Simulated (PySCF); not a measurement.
Stepwise substitution at one centre (B N(CH3)2-H). Isolated molecules, 0 K electronic values unless said otherwise. One relaxed conformer stands for each flexible species; it need not be the lowest. Strings in code marks are SMILES.

The T1 excitation (TDA) from two functionals at the same geometries (PBE0-D4/def2-SVP), both in PySCF: PBE-D3(BJ)/def2-TZVP and B3LYP-D3(BJ)/def2-TZVP. B3LYP has the VWN-RPA correlation part, as in Gaussian. Excitations are Tamm–Dancoff values on a coarser integration grid. The basis has no diffuse functions, so Rydberg states are missing or too high.

```csv
species,PBE-D3(BJ)/def2-TZVP (eV),B3LYP-D3(BJ)/def2-TZVP (eV)
0 of 3 N(CH3)2 replaced by H,4.60,5.22
"1 of 3 N(CH3)2 replaced by H (`CN(C)BN(C)C` (C–N–B–N torsion -16°, N–B–N–C torsion -16°))",4.66,5.02
2 of 3 N(CH3)2 replaced by H,4.74,5.03
```

Over these rows, drawn at random from the members with no instability flagged (it was tested for open shells, ions and some series alone), PBE minus B3LYP-D3(BJ): mean -0.42 eV, from -0.62 eV to -0.29 eV.
